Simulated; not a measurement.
## Molecular dynamics of H17C36

Input file:

```yaml
accuracy: low
crystal:
  lattice:
    - [7.573114, 0.0, 0.0]
    - [3.786557, 6.558509, 0.0]
    - [0.0, 0.0, 17.776426]
  atoms:
    - { symbol: H, position: [0.1111111, 0.1111111, 0.0562543] }
    - { symbol: H, position: [0.44444443, 0.11111113, 0.0562543] }
    - { symbol: H, position: [0.77777779, 0.1111111, 0.0562543] }
    - { symbol: H, position: [0.11111113, 0.44444444, 0.0562543] }
    - { symbol: H, position: [0.44444443, 0.44444444, 0.0562543] }
    - { symbol: H, position: [0.77777779, 0.4444444, 0.0562543] }
    - { symbol: H, position: [0.11111109, 0.77777781, 0.0562543] }
    - { symbol: H, position: [0.44444439, 0.77777781, 0.0562543] }
    - { symbol: H, position: [0.77777779, 0.77777781, 0.0562543] }
    - { symbol: C, position: [0.1111111, 0.1111111, 0.118134] }
    - { symbol: C, position: [0.44444443, 0.11111113, 0.118134] }
    - { symbol: C, position: [0.77777779, 0.1111111, 0.118134] }
    - { symbol: C, position: [0.11111113, 0.44444444, 0.118134] }
    - { symbol: C, position: [0.44444443, 0.44444444, 0.118134] }
    - { symbol: C, position: [0.77777779, 0.4444444, 0.118134] }
    - { symbol: C, position: [0.11111109, 0.77777781, 0.118134] }
    - { symbol: C, position: [0.44444439, 0.77777781, 0.118134] }
    - { symbol: C, position: [0.77777779, 0.77777781, 0.118134] }
    - { symbol: C, position: [-0.1111111, 0.2222222, 0.147121] }
    - { symbol: C, position: [0.2222222, 0.2222222, 0.147121] }
    - { symbol: C, position: [0.55555559, 0.2222222, 0.147121] }
    - { symbol: C, position: [-0.11111114, 0.55555557, 0.147121] }
    - { symbol: C, position: [0.22222219, 0.5555556, 0.147121] }
    - { symbol: C, position: [0.55555556, 0.55555557, 0.147121] }
    - { symbol: C, position: [-0.11111111, 0.88888891, 0.147121] }
    - { symbol: C, position: [0.22222219, 0.88888891, 0.147121] }
    - { symbol: C, position: [0.55555555, 0.88888887, 0.147121] }
    - { symbol: C, position: [-0.11050489, 0.22100977, 0.23579305] }
    - { symbol: C, position: [0.22222244, 0.22222244, 0.23444801] }
    - { symbol: C, position: [0.55555511, 0.22222244, 0.23444801] }
    - { symbol: C, position: [-0.11106277, 0.55553139, 0.23443965] }
    - { symbol: C, position: [0.22222243, 0.55555512, 0.23444801] }
    - { symbol: C, position: [0.55553138, 0.55553139, 0.23443965] }
    - { symbol: C, position: [-0.11050489, 0.88949512, 0.23579305] }
    - { symbol: C, position: [0.22100976, 0.88949512, 0.23579305] }
    - { symbol: C, position: [0.55553137, 0.88893724, 0.23443965] }
    - { symbol: C, position: [0.0, 0.0, 0.25568883] }
    - { symbol: C, position: [0.33335019, 0.00062575, 0.26227167] }
    - { symbol: C, position: [0.66602406, 0.00062575, 0.26227167] }
    - { symbol: C, position: [0.00062574, 0.33335019, 0.26227167] }
    - { symbol: C, position: [0.33333333, 0.33333334, 0.26179243] }
    - { symbol: C, position: [0.66602406, 0.33335019, 0.26227167] }
    - { symbol: C, position: [0.00062574, 0.66602407, 0.26227167] }
    - { symbol: C, position: [0.33335018, 0.66602407, 0.26227167] }
    - { symbol: C, position: [0.66666666, 0.66666667, 0.26184446] }
    - { symbol: H, position: [0.33383424, 0.00121711, 0.32453386] }
    - { symbol: H, position: [0.66494864, 0.00121711, 0.32453386] }
    - { symbol: H, position: [0.00121711, 0.33383424, 0.32453386] }
    - { symbol: H, position: [0.33333333, 0.33333334, 0.32411833] }
    - { symbol: H, position: [0.66494864, 0.33383424, 0.32453386] }
    - { symbol: H, position: [0.00121711, 0.66494865, 0.32453386] }
    - { symbol: H, position: [0.33383423, 0.66494865, 0.32453386] }
    - { symbol: H, position: [0.66666666, 0.66666667, 0.32418893] }
basis:
  ecutwfc: 420.0
kpoints:
  mp_grid: { grid: [2, 2, 1] }
hamiltonian:
  xc: pbe
  pseudopotentials: { kind: paw, paw: { folder: soft_1 } }
scf:
  occupations: { method: fermi_dirac, width: 0.05 }
  lower_state_search: "off"
md:
  timestep: 0.5
  n_steps: 70
  ensemble: nvt_langevin
  temperature: 700.0
  initial_velocities: maxwell_boltzmann
  seed: 896553
  friction: 0.01
  constraints:
    - { sites: [0, 1, 2, 3, 4, 5, 6, 7, 8, 9, 10, 11, 12, 13, 14, 15, 16, 17, 18, 19, 20, 21, 22, 23, 24, 25, 26] }
```

Run as:

```bash
$ dft run input.yaml --threads 2 --pin off --max-ram 5120MiB --backend cpu --events-out ev --progress --plain --runs-dir out
```

It starts from a relaxed structure.

Output, in part (one step line in 2):

```
md step     0: t =     0.00 fs  T =   700.0 K  F+E_penalty+E_count = -9302.29285655 eV  E_kin = 2.352532 eV  (19 SCF iters)
md step     2: t =     1.00 fs  T =   615.8 K  F+E_penalty+E_count = -9302.19308200 eV  E_kin = 2.069472 eV  (13 SCF iters)
md step     4: t =     2.00 fs  T =   547.7 K  F+E_penalty+E_count = -9301.94355120 eV  E_kin = 1.840527 eV  (13 SCF iters)
md step     6: t =     3.00 fs  T =   437.1 K  F+E_penalty+E_count = -9301.62886339 eV  E_kin = 1.468865 eV  (5 SCF iters)
md step     8: t =     4.00 fs  T =   353.2 K  F+E_penalty+E_count = -9301.31593532 eV  E_kin = 1.187147 eV  (6 SCF iters)
md step    10: t =     5.00 fs  T =   269.5 K  F+E_penalty+E_count = -9301.03437331 eV  E_kin = 0.905732 eV  (13 SCF iters)
md step    12: t =     6.00 fs  T =   209.4 K  F+E_penalty+E_count = -9300.80144419 eV  E_kin = 0.703881 eV  (7 SCF iters)
md step    14: t =     7.00 fs  T =   158.6 K  F+E_penalty+E_count = -9300.64522814 eV  E_kin = 0.533166 eV  (9 SCF iters)
md step    16: t =     8.00 fs  T =   153.8 K  F+E_penalty+E_count = -9300.61314666 eV  E_kin = 0.517048 eV  (9 SCF iters)
md step    18: t =     9.00 fs  T =   201.5 K  F+E_penalty+E_count = -9300.70967926 eV  E_kin = 0.677132 eV  (6 SCF iters)
md step    20: t =    10.00 fs  T =   250.0 K  F+E_penalty+E_count = -9300.87490201 eV  E_kin = 0.840057 eV  (11 SCF iters)
md step    22: t =    11.00 fs  T =   310.6 K  F+E_penalty+E_count = -9301.03327857 eV  E_kin = 1.043916 eV  (7 SCF iters)
md step    24: t =    12.00 fs  T =   357.9 K  F+E_penalty+E_count = -9301.15581809 eV  E_kin = 1.202772 eV  (7 SCF iters)
md step    26: t =    13.00 fs  T =   357.5 K  F+E_penalty+E_count = -9301.21395141 eV  E_kin = 1.201520 eV  (6 SCF iters)
md step    28: t =    14.00 fs  T =   367.6 K  F+E_penalty+E_count = -9301.22781757 eV  E_kin = 1.235525 eV  (8 SCF iters)
md step    30: t =    15.00 fs  T =   369.7 K  F+E_penalty+E_count = -9301.21600277 eV  E_kin = 1.242490 eV  (12 SCF iters)
md step    32: t =    16.00 fs  T =   371.1 K  F+E_penalty+E_count = -9301.16967670 eV  E_kin = 1.247066 eV  (6 SCF iters)
md step    34: t =    17.00 fs  T =   363.9 K  F+E_penalty+E_count = -9301.07522386 eV  E_kin = 1.222925 eV  (9 SCF iters)
md step    36: t =    18.00 fs  T =   320.6 K  F+E_penalty+E_count = -9300.93732502 eV  E_kin = 1.077329 eV  (7 SCF iters)
md step    38: t =    19.00 fs  T =   302.4 K  F+E_penalty+E_count = -9300.80974529 eV  E_kin = 1.016392 eV  (7 SCF iters)
md step    40: t =    20.00 fs  T =   286.0 K  F+E_penalty+E_count = -9300.74020479 eV  E_kin = 0.961146 eV  (13 SCF iters)
md step    42: t =    21.00 fs  T =   309.6 K  F+E_penalty+E_count = -9300.76475351 eV  E_kin = 1.040535 eV  (7 SCF iters)
md step    44: t =    22.00 fs  T =   371.2 K  F+E_penalty+E_count = -9300.86582871 eV  E_kin = 1.247574 eV  (7 SCF iters)
md step    46: t =    23.00 fs  T =   427.8 K  F+E_penalty+E_count = -9300.95616747 eV  E_kin = 1.437822 eV  (5 SCF iters)
md step    48: t =    24.00 fs  T =   438.7 K  F+E_penalty+E_count = -9300.98865785 eV  E_kin = 1.474236 eV  (6 SCF iters)
md step    50: t =    25.00 fs  T =   440.3 K  F+E_penalty+E_count = -9301.01350915 eV  E_kin = 1.479883 eV  (13 SCF iters)
md step    52: t =    26.00 fs  T =   471.4 K  F+E_penalty+E_count = -9301.06077966 eV  E_kin = 1.584159 eV  (8 SCF iters)
md step    54: t =    27.00 fs  T =   470.5 K  F+E_penalty+E_count = -9301.09030809 eV  E_kin = 1.581365 eV  (9 SCF iters)
md step    56: t =    28.00 fs  T =   442.9 K  F+E_penalty+E_count = -9301.10808267 eV  E_kin = 1.488492 eV  (5 SCF iters)
md step    58: t =    29.00 fs  T =   457.3 K  F+E_penalty+E_count = -9301.08949033 eV  E_kin = 1.536868 eV  (6 SCF iters)
md step    60: t =    30.00 fs  T =   469.3 K  F+E_penalty+E_count = -9301.00372075 eV  E_kin = 1.577219 eV  (13 SCF iters)
md step    62: t =    31.00 fs  T =   430.8 K  F+E_penalty+E_count = -9300.86219589 eV  E_kin = 1.447774 eV  (7 SCF iters)
md step    64: t =    32.00 fs  T =   401.1 K  F+E_penalty+E_count = -9300.78345440 eV  E_kin = 1.347918 eV  (7 SCF iters)
md step    66: t =    33.00 fs  T =   411.9 K  F+E_penalty+E_count = -9300.81238599 eV  E_kin = 1.384153 eV  (7 SCF iters)
md step    68: t =    34.00 fs  T =   426.9 K  F+E_penalty+E_count = -9300.85056482 eV  E_kin = 1.434786 eV  (7 SCF iters)
md step    70: t =    35.00 fs  T =   455.1 K  F+E_penalty+E_count = -9300.84745567 eV  E_kin = 1.529436 eV  (13 SCF iters)
```

The run went to its last step. The mean temperature of the second half is 42 % below the set value. A run of 0.035 ps of so small a system gives no equilibrium averages. Limits of this set-up: coarse k mesh, thin slab, slab without dipole correction, odd electron count without spin, low accuracy level.

Mean squared displacements from the first frame to the last: H 0.01 Å², C 0.00 Å².

Last frame:

```xyz
53
Lattice="7.5731 0.0000 0.0000 3.7866 6.5585 0.0000 0.0000 0.0000 17.7764" Properties=species:S:1:pos:R:3
H 1.262 0.729 1.000
H 3.787 0.729 1.000
H 6.311 0.729 1.000
H 2.524 2.915 1.000
H 5.049 2.915 1.000
H 7.573 2.915 1.000
H 3.787 5.101 1.000
H 6.311 5.101 1.000
H 8.835 5.101 1.000
C 1.262 0.729 2.100
C 3.787 0.729 2.100
C 6.311 0.729 2.100
C 2.524 2.915 2.100
C 5.049 2.915 2.100
C 7.573 2.915 2.100
C 3.787 5.101 2.100
C 6.311 5.101 2.100
C 8.835 5.101 2.100
C 0.000 1.457 2.615
C 2.524 1.457 2.615
C 5.049 1.457 2.615
C 1.262 3.644 2.615
C 3.787 3.644 2.615
C 6.311 3.644 2.615
C 2.524 5.830 2.615
C 5.049 5.830 2.615
C 7.573 5.830 2.615
C -0.048 1.505 4.213
C 2.514 1.463 4.229
C 5.055 1.513 4.180
C 1.230 3.664 4.204
C 3.781 3.663 4.210
C 6.290 3.635 4.239
C 2.471 5.824 4.216
C 5.047 5.885 4.145
C 7.574 5.827 4.167
C -0.026 0.006 4.488
C 2.503 0.084 4.683
C 4.980 0.025 4.660
C 1.230 2.173 4.701
C 3.792 2.192 4.662
C 6.251 2.213 4.705
C 2.525 4.375 4.697
C 4.975 4.356 4.668
C 7.502 4.417 4.766
H 2.458 -0.074 5.747
H 5.074 0.077 5.797
H 1.092 2.155 5.792
H 3.667 2.162 5.784
H 6.194 2.058 5.766
H 2.621 4.261 5.773
H 4.915 4.357 5.782
H 7.404 4.274 5.887
```

Time of the run: 16 min on 2 threads of Arm Neoverse V1, on a shared host, peak memory 1.9 GiB.
